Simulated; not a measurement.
C2H5BClFO (`CC(Cl)OBF`). Charge 0, multiplicity 1.

Z-matrix (Å, degrees):
```
C
C 1 1.501
H 1 1.092 2 109.2
H 1 1.089 2 110.3 3 -119.9
H 1 1.090 2 110.0 3 119.5
Cl 2 1.798 1 110.2 3 178.8
O 2 1.400 1 109.3 3 -61.2
H 2 1.090 1 112.5 3 62.4
B 7 1.351 2 122.3 1 153.2
F 9 1.326 7 120.7 2 -2.0
H 9 1.191 7 119.2 2 179.2
```

**Question.** List the harmonic frequencies (cm⁻¹, unscaled) at PBE0-D4/def2-TZVP. (An estimate is asked.)

**Answer.** The calculation gave: 43, 164, 214, 255, 323, 404, 441, 646, 700, 871, 909, 1029, 1085, 1120, 1146, 1220, 1300, 1377, 1413, 1433, 1474, 1479, 2683, 3066, 3115, 3148, 3169.

**Question.** Is this a minimum?

**Answer.** Yes, all 27 modes are real.

**Question.** Give the ideal-gas thermochemistry at 298.15 K and 1 bar (rigid rotor, harmonic oscillator; point group C1, symmetry number 1).

**Answer.** Zero-point energy 204.7 kJ/mol; H(298) − E = 225.1 kJ/mol; entropy 349.1 J/(mol·K), of which translation 167.5, rotation 115.6, vibration 66.0; G(298) − E = 121.0 kJ/mol. Modes under 100 cm⁻¹ are hindered rotations or soft bends, so the harmonic entropy is rough.

Wall times of runs on this molecule (11 atoms): PBE0-D4/def2-TZVP relaxation, 49 s; PBE0-D4/def2-TZVP vibrational analysis, 3.8 min. They ran on 4 threads of Intel Xeon Platinum 8259CL. The hosts were shared, and the program was a development build.
